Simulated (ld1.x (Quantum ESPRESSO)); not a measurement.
## Building the ultrasoft potential for antimony (Sb) (PBE, non-relativistic).

```json
{"Element": "Sb", "Generator": "ld1.x (Quantum ESPRESSO) 7.5", "Type": "ultrasoft", "Functional": "PBE", "Relativity": "non-relativistic", "Frozen core": "[Kr] 4d10", "Valence charge": "5", "Reference configuration": "5s2 5p2 (charge +1)", "Partial waves": "5s (bound): rcut 2.05, rcutus 2.30 bohr; 5s channel at 1.9 Ry: rcut 2.05, rcutus 2.30 bohr; 5p (bound): rcut 1.85, rcutus 2.10 bohr; 5p channel at -0.35 Ry: rcut 1.85, rcutus 2.10 bohr; 5d channel at 0.45 Ry: rcut 1.70, rcutus 1.95 bohr; 5d channel at 1.1 Ry: rcut 1.70, rcutus 1.95 bohr", "Local potential": "all-electron potential smoothed inside 1.70 bohr (lloc = -1)", "Core correction": "none", "Augmentation charge": "built from norm-conserving waves at rcut, not smoothed further"}
```

All-electron outer shells of the reference configuration (PBE, non-relativistic, ld1.x):

```json
{"shell": "5s", "level (eV)": "-19.58", "outermost node (bohr)": "0.98", "outermost maximum (bohr)": "1.95"}
{"shell": "5p", "level (eV)": "-12.02", "outermost node (bohr)": "1.05", "outermost maximum (bohr)": "2.27"}
```

Question: Does the generator finish with these settings?

Answer: Yes, a potential is produced and its reference levels are reproduced.

Question: Is the overlap operator S = 1 + Σ q|β⟩⟨β| positive definite (Bessel basis up to 400 Ry)?

Answer: Yes: its lowest eigenvalue is 0.13 (s channel).

Test run stopped at test 1 of 7 (negative rho).

A Bessel basis up to 400 Ry misses an occupied level by 0.22 Ry, so cutoffs and ghosts were not judged.

The run behind this needed 1.1 s of wall time on one thread (processor not recorded).
